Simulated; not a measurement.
Correlation energies from several functionals, in hartree. Species: Th4+ [Rn]; K [Ar] 4s1; Ca+ [Ar] 4s1. All-electron calculation, non-relativistic Kohn-Sham, PBE, spin-polarised, spherical densities, point nucleus. Program: a radial shooting solver on a logarithmic mesh with Libxc functionals. Every spin shell is full or empty, so the densities are truly spherical. Functionals are evaluated on that one density, not self-consistently.

functional     Th4+         K       Ca+
PW92        -9.2452   -1.4889   -1.5363
PZ          -9.2568   -1.4864   -1.5333
Wigner      -4.6801  -0.94762  -0.95834
PBE         -5.4547  -0.73101  -0.74949
LYP         -4.7584  -0.78142  -0.80439
P86         -6.1309  -0.83390  -0.85628
OP (B88)    -4.6813  -0.75287  -0.77471
TPSS        -5.4523  -0.73380  -0.75220
revTPSS     -5.4942  -0.75114  -0.76897
B95         -6.8370  -0.85480  -0.88750
Tao-Mo      -5.3392  -0.67548  -0.69433

Cost: 3 timed runs behind this needed 0.22 to 0.43 s of wall time each, on one thread (processor not recorded).
